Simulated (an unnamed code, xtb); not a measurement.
Two isomers of C4H7ClO2Si

We compare I, `C=C[C@@H]1CO[Si@H](Cl)O1`, a singlet, with II, `C[Si@@H]1OC=C(Cl)CO1`, a singlet. Both are isolated molecules in the gas phase, relaxed with PBE-D3(BJ)/def2-SVP, each in the lowest conformer that the search found.

Estimate E(II) − E(I) at the level CCSD(T)/def2-SVP + ΔMP2/def2-TZVPP.

Calculated at CCSD(T)/def2-SVP + ΔMP2/def2-TZVPP: E(II) − E(I) = +23.2 kcal/mol, so structure I lies lower.

Level by level:

```json
{"level": "GFN2-xTB", "geometry": "GFN2-xTB", "E(II) − E(I) (kcal/mol)": "+19.4", "departure from the last row (kcal/mol)": "−3.7", "job, with rough time for the two": "optimisation"}
{"level": "HF/STO-3G", "geometry": "GFN2-xTB", "E(II) − E(I) (kcal/mol)": "+15.8", "departure from the last row (kcal/mol)": "−7.4", "job, with rough time for the two": "single point, 0.52 s"}
{"level": "r2SCAN-D4/def2-SVP", "geometry": "GFN2-xTB", "E(II) − E(I) (kcal/mol)": "+18.5", "departure from the last row (kcal/mol)": "−4.7", "job, with rough time for the two": "single point, 5 s"}
{"level": "PBE-D3(BJ)/def2-SVP", "geometry": "PBE-D3(BJ)/def2-SVP", "E(II) − E(I) (kcal/mol)": "+18.2", "departure from the last row (kcal/mol)": "−5.0", "job, with rough time for the two": "optimisation, 49 s"}
{"level": "HF/def2-SVP", "geometry": "PBE-D3(BJ)/def2-SVP", "E(II) − E(I) (kcal/mol)": "+24.7", "departure from the last row (kcal/mol)": "+1.5", "job, with rough time for the two": "part of the CCSD(T) run"}
{"level": "MP2/def2-SVP", "geometry": "PBE-D3(BJ)/def2-SVP", "E(II) − E(I) (kcal/mol)": "+22.5", "departure from the last row (kcal/mol)": "−0.6", "job, with rough time for the two": "part of the CCSD(T) run"}
{"level": "CCSD(T)/def2-SVP", "geometry": "PBE-D3(BJ)/def2-SVP", "E(II) − E(I) (kcal/mol)": "+23.0", "departure from the last row (kcal/mol)": "−0.2", "job, with rough time for the two": "single point"}
{"level": "CCSD(T)/def2-SVP + ΔMP2/def2-TZVPP", "geometry": "PBE-D3(BJ)/def2-SVP", "E(II) − E(I) (kcal/mol)": "+23.2", "departure from the last row (kcal/mol)": "", "job, with rough time for the two": "single point, 2.1 min"}
```

As drawn, II has 1 C–Si, 1 C–Cl in place of 1 C–C, 1 Cl–Si. Structure I has a 5-membered ring, II a 6-membered ring.

The levels shown agree on the order. The largest departure from CCSD(T)/def2-SVP + ΔMP2/def2-TZVPP is that of HF/STO-3G, 7.4 kcal/mol. The last row adds to CCSD(T) the change of the MP2 difference between the two basis sets, here +0.2 kcal/mol.

With thermal terms from frequencies at re-optimised GFN2-xTB minima (ideal gas, soft modes damped towards free rotors, one conformer each, 298.15 K, 1 atm): on the last row, ΔE + ΔZPE = +22.0, ΔH = +22.3, ΔG = +21.7 kcal/mol.

The correlated steps freeze 16 core orbitals. Codes used: unnamed code, xtb 6.7.1; the last row on 4 threads of Arm Neoverse V1 on a shared host.
